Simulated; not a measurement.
Values are calculated unless marked as measured or tabulated.
Species: the protactinium ion Pa71+. Configuration: [Ar] 3d2. Level of theory: Dirac Kohn-Sham, exchange-only PBE, spin-unpolarised, spherical densities, finite nucleus; open shells fill j = l - 1/2 first; Fermi nuclear charge, rms radius 5.6995 fm (a radial shooting solver on a logarithmic mesh with Libxc functionals).

Radial electron density D(r) = 4 pi r^2 rho(r):

```
   r/bohr * D(r) (the largest magnitude, 163, reaches the edge; | marks zero)
0.0008769 |     *
0.0009887 |      *
 0.001106 |       *
 0.001247 |         *
 0.001395 |          *
 0.001572 |            *
 0.001773 |              *
 0.001983 |                *
 0.002236 |                  *
 0.002501 |                     *
  0.00282 |                        *
 0.003154 |                          *
 0.003556 |                              *
 0.003977 |                                *
 0.004485 |                                    *
 0.005056 |                                      *
 0.005656 |                                         *
 0.006377 |                                           *
 0.007132 |                                             *
 0.008042 |                                              *
 0.008995 |                                              *
  0.01014 |                                              *
  0.01134 |                                             *
  0.01279 |                                           *
  0.01442 |                                          *
  0.01613 |                                         *
  0.01819 |                                        *
  0.02034 |                                        *
  0.02293 |                                          *
  0.02565 |                                            *
  0.02892 |                                               *
  0.03235 |                                                   *
  0.03648 |                                                     *
  0.04113 |                                                      *
    0.046 |                                                    *
  0.05186 |                                                *
  0.05801 |                                          *
  0.06541 |                                   *
  0.07316 |                              *
  0.08249 |                          *
  0.09226 |                         *
    0.104 |                           *
   0.1173 |                            *
   0.1312 |                            *
   0.1479 |                          *
   0.1654 |                     *
   0.1865 |              *
   0.2086 |         *
   0.2352 |    *
   0.2631 | *
   0.2967 |*
   0.3345 *
   0.3741 *
   0.4218 *
   0.4718 *
    0.532 *
```

D(r) has 3 maxima, at r = 0.00899, 0.0402, 0.124 bohr, and minima at 0.0186, 0.0901 bohr, inside which lie 2.08, 10.87 electrons.

Time and hardware: the run behind this needed 0.09 s on one thread (processor not recorded).
